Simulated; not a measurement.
Gas-phase electronic energies from the program, PBE0-D4/def2-TZVP geometries. CCSD(T)/CBS is the MP2 limit (def2-TZVPP, def2-QZVPP) plus CCSD(T) − MP2 in def2-TZVPP, frozen cores. Functionals use def2-TZVPP. B3LYP here is the variant with VWN-RPA as its local correlation; programs differ in this. For Ge outer-core shells are correlated without core-valence functions, which leaves a few kJ/mol of doubt a bond. Scalar relativity is left out up to krypton. One conformer a species, not always the lowest.

`NCC(N)N` + `[OH][GeH3]` → `NC[O][GeH3]` + `NCN`  (substitution at a C–C bond)

Q: Is it downhill or uphill in electronic energy at CCSD(T)/CBS, and by how much? (An estimate is asked.)

A: The calculation gave: Uphill: ΔE = +9.6 kcal/mol.

Q: What do these levels give: PBE, B3LYP, SCS-MP2/def2-TZVPP, CCSD/def2-TZVPP, HF/CBS(def2), MP2/CBS(def2)? (Estimate.)

A: Computed: PBE 6.7, B3LYP 5.9, SCS-MP2/def2-TZVPP 8.9, CCSD/def2-TZVPP 8.8, HF/CBS(def2) 5.9, MP2/CBS(def2) 10.7 kcal/mol.

Largest T1 diagnostic among the species: 0.012.

In def2-TZVPP, CCSD(T) changes the Hartree–Fock value by +3.2 kcal/mol (the triples alone add +0.2 kcal/mol) and MP2 changes it by +4.3 kcal/mol. The D4 term adds +1.0 kcal/mol with B3LYP and +0.5 kcal/mol with PBE0; it sums over pairs of atoms, weighted by their polarisabilities, and B3LYP, whose exchange is more repulsive, gets the larger term.

Wall times of runs on species here (6 to 14 atoms): PBE0-D4/def2-TZVPP single point (4 runs), 0.4 to 3.3 s each on 2 to 4 threads; MP2/def2-QZVPP single point (3 runs), 14 to 39 s each on 2 to 4 threads; CCSD(T)/def2-QZVPP single point, 29 s on 4 threads; CCSD(T)/def2-TZVPP single point (4 runs), 2.5 s to 5.1 min each on 2 to 4 threads. They ran on various Arm Neoverse and Intel Xeon processors. The hosts were shared, and the program was a development build.
